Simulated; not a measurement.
Reactions of GaH₈NSi₂, SMILES `[NH2][GaH][SiH2][SiH3]`.

Computed with an electronic-structure code on PBE0-D4/def2-TZVP structures; ΔE is electronic, products minus reactants. CBS: MP2 limit from def2 TZ/QZ plus the TZ coupled-cluster correction, frozen cores. Functionals use def2-TZVPP. def2 core potentials past Kr. For Br, Ga, Se, Sn, Te outer-core shells are correlated without core-valence functions, which leaves a few kJ/mol of doubt a bond. Scalar relativity is left out up to krypton. One conformer a species, not always the lowest.

```
                                                                                   reaction  MP2/CBS(def2) (kJ/mol)  PBE0-D4 (kJ/mol)  CCSD/CBS(def2) (kJ/mol)  ωB97X-V (kJ/mol)  CCSD(T)/CBS(def2) (kJ/mol)
        `[NH2][GaH][SiH2][SiH3]` + `C1O[SiH2]O1` → `[SiH3]C1O[SiH2]O1` + `[NH2][GaH][SiH3]`                      32                44                       34                34                          34
      `[NH2][GaH][SiH2][SiH3]` + `O[SiH](O)CCl` → `[NH2][GaH][SiH2]O` + `O[SiH]([SiH3])CCl`                      57                57                       56                54                          57
                       `[NH2][GaH][SiH2][SiH3]` + `CBO` → `CBO[SiH2][SiH3]` + `[NH2][GaH2]`                     -45               -28                      -44               -46                         -41
       `[NH2][GaH][SiH2][SiH3]` + `BN[SiH2]Cl` → `BN([SiH2][SiH3])[SiH2]Cl` + `[NH2][GaH2]`                     -15                 1                       -9               -11                          -9
         `[NH2][GaH][SiH2][SiH3]` + `[Br][SnH3]` → `[SiH3][SiH2][GaH2]` + `[NH2][SnH2][Br]`                      62                62                       62                61                          62
                  `[NH2][GaH][SiH2][SiH3]` + `C=[Se]` → `[SiH3]C=[Se]` + `[NH2][GaH][SiH3]`                       2                18                        8                10                           9
             `[NH2][GaH][SiH2][SiH3]` + `C=COC=O` → `C=CO[SiH2][SiH3]` + `[NH2][GaH][CH]=O`                      -6                17                       -8                 2                          -4
                `[NH2][GaH][SiH2][SiH3]` + `CC(O)F` → `CC(F)[O][GaH][NH2]` + `[SiH3][SiH3]`                     -40               -23                      -38               -41                         -36
`[NH2][GaH][SiH2][SiH3]` + `O[CH2][AlH][Cl]` → `[SiH3]O[CH2][AlH][Cl]` + `[NH2][GaH][SiH3]`                     -92               -71                      -87               -85                         -86
      `[NH2][GaH][SiH2][SiH3]` + `C[Te][SiH2]O` → `[NH2][GaH][SiH2]O` + `C[Te][SiH2][SiH3]`                      16                16                       15                15                          15
```

Largest T1 diagnostic: 0.016, for `[NH2][GaH][CH]=O`.

Wall-clock times of runs on species here (4 to 15 atoms): PBE0-D4/def2-TZVPP single point (27 runs), 0.45 to 10 s each on 2 to 4 threads, plus one NVIDIA H100 GPU for 2 of the runs; wB97X-V/def2-TZVPP single point (27 runs), 1 to 18 s each on 2 to 4 threads, plus one NVIDIA H100 GPU for 2 of the runs; PBE0-D4/def2-TZVP relaxation (27 runs), 2.3 s to 3.9 min each on 2 to 4 threads, plus one NVIDIA H100 GPU for 2 of the runs; CCSD(T)/def2-TZVPP single point (27 runs), 2.7 s to 18 min each on 2 to 4 threads, plus one NVIDIA H100 GPU for 2 of the runs; PBE0-D4/def2-TZVP vibrational analysis (18 runs), 11 s to 4.1 min each on 2 to 4 threads, plus one NVIDIA H100 GPU for one of the runs. They ran on various AMD EPYC, Arm Neoverse and Intel Xeon processors (where recorded). Some hosts and some GPUs were shared, and the program was a development build.
